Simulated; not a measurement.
Species: C$_{3}$H$_{8}$S, net charge 0, singlet state. 
Structure (B3LYP-D3(BJ)/def2-TZVP minimum search):
SMILES: CCCS
```xyz
12

C     -2.4057     0.1959    -0.1095
C     -0.9818     0.3628     0.4177
C      0.0462    -0.3022    -0.4884
S      1.7678    -0.2020     0.1171
H     -2.6783    -0.8597    -0.1806
H     -3.1274     0.6822     0.5488
H     -2.5142     0.6342    -1.1043
H     -0.7434     1.4264     0.5089
H     -0.8972    -0.0589     1.4217
H     -0.0003     0.1052    -1.4992
H     -0.1489    -1.3738    -0.5657
H      1.8724     1.1370     0.0777
```

CCSD(T) with the program in growing basis sets, 26 correlated electrons. Correlated levels leave the core frozen unless marked. UHF or UKS for open shells. No spin-orbit coupling. No relativistic terms. Costs are ratios of core time to the smallest set, on shared machines of one kind, and rough; they hold the program's checks for lower states.

| basis | functions | cost over smallest | E(corr) (Eh) | electronic atomisation energy (kcal/mol) |
|---|---|---|---|---|
| cc-pV(D+d)Z | 105 | 1× | -0.6542 | 991.9 |
| cc-pV(T+d)Z | 241 | 20× | -0.7976 | 1040.2 |

Formally CCSD grows as o²v⁴ and (T) as o³v⁴; with o = 13 and v going from 84 to 220 both grow 47-fold in the last step, while integrals and the mean field grow more slowly. That step adds 143.4 mEh of correlation energy and 48.3 kcal/mol to the atomisation energy.
